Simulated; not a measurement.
He+, configuration 1s1 (the NIST ground configuration).

All-electron calculation, non-relativistic Kohn-Sham, BLYP, spin-unpolarised, spherical densities, point nucleus; without spin polarisation the odd electron is poorly described. Program: a radial shooting solver on a logarithmic mesh with Libxc functionals.

Energy parts (eV):
total: -51.949
kinetic: 51.535
electron-nucleus: -105.873
Hartree: 16.364
exchange-correlation: -13.975

Orbitals (lengths in bohr, moments of r in powers of bohr):
\begin{tabular}{lrrr}
orbital & occ. & eigenvalue (eV) & <r> \\ \hline
1s & 1 & -39.3560 & 0.7844 \\
\end{tabular}

The highest occupied level is 1s at -39.356 eV. For comparison, the ionisation energy in NIST's Atomic Spectra Database is 54.418 eV (theoretical). In exact Kohn-Sham theory the highest level is minus the ionisation energy, but local and semilocal functionals leave it too shallow, through self-interaction and a potential that decays too fast; potentials with the right tail come closer. The electron density at the nucleus is 2.478 e/bohr^3.

Timing: the calculation behind this took 0.02 s (wall time) on one thread (processor not recorded).
